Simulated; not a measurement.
The numbers below are computed, except where a source is named.
The lawrencium ion Lr88+, 15 electrons, occupied as [Ne] 3s2 3p1 4s2 (not the ground configuration). Level of theory: scalar-relativistic Kohn-Sham, LDA (Slater exchange, Perdew-Wang correlation), spin-polarised, spherical densities, finite nucleus; open shells are filled with parallel spins first (spin-orbit coupling, left out, can overturn this in heavy ions); Fermi nuclear charge, rms radius 5.95 fm (estimated from 0.836 A^(1/3) + 0.57 fm) (a radial shooting solver on a logarithmic mesh with Libxc functionals).

Local quantities along the radius. ELF = 1/(1 + alpha^2) is the electron localisation function; alpha = (tau - tau_W)/tau_unif compares the Pauli kinetic energy density with that of the uniform gas (summed over spins). tau is taken from the large components.

r (bohr)	ELF	alpha
0.0008699	1.000	0.01383
0.000973	1.000	0.01484
0.001097	1.000	0.01610
0.001227	1.000	0.01748
0.001373	1.000	0.01908
0.001547	1.000	0.02113
0.001731	0.999	0.02342
0.001952	0.999	0.02640
0.002183	0.999	0.02979
0.002442	0.999	0.03397
0.002753	0.998	0.03959
0.003079	0.998	0.04625
0.003444	0.997	0.05476
0.003883	0.996	0.06671
0.004343	0.993	0.08155
0.004897	0.989	0.1031
0.005477	0.983	0.1307
0.006127	0.972	0.1690
0.006908	0.951	0.2271
0.007726	0.915	0.3045
0.008711	0.848	0.4231
0.009744	0.750	0.5780
0.0109	0.620	0.7831
0.01229	0.476	1.050
0.01374	0.371	1.301
0.01537	0.314	1.478
0.01733	0.307	1.501
0.01939	0.352	1.356
0.02186	0.452	1.101
0.02445	0.574	0.8611
0.02735	0.690	0.6709
0.03083	0.778	0.5334
0.03449	0.826	0.4597
0.03858	0.843	0.4312
0.04349	0.830	0.4522
0.04865	0.776	0.5365
0.05485	0.646	0.7400
0.06135	0.458	1.088
0.06862	0.292	1.555
0.07737	0.223	1.865
0.08654	0.263	1.674
0.09758	0.399	1.226
0.1091	0.497	1.005
0.1221	0.408	1.205
0.1376	0.178	2.148
0.154	0.074	3.538
0.1722	0.067	3.746
0.1942	0.167	2.237
0.2172	0.481	1.040
0.2448	0.835	0.4443
0.2739	0.954	0.2207
0.3063	0.985	0.1248
0.3454	0.994	0.07900
0.3863	0.996	0.05960
0.4321	0.997	0.05178
0.4872	0.997	0.05230
0.5449	0.996	0.06175
0.6144	0.992	0.08826

On this mesh the ELF has minima near r = 0.017, 0.077, 0.17 bohr, which separate the shells, and maxima near 0.039 (0.84), 0.11 (0.50), 0.43 (1.00).

Self-consistent cycle (total energy in hartree, residual of the potential): 1: -25953.04637, 2e+02; 2: -25961.38734, 1e+02; 3: -25960.40652, 5e-01; 4: -25960.54956, 2e-01; 5: -25960.53281, 4e-03; 6: -25960.53311, 3e-05; 7: -25960.53311, 1e-05; 8: -25960.53311, 7e-06; 9: -25960.53311, 3e-06; 10: -25960.53311, 2e-06; 11: -25960.53311, 1e-07; 12: -25960.53311, 9e-10.

The run behind this took 0.16 s on one thread (processor not recorded).
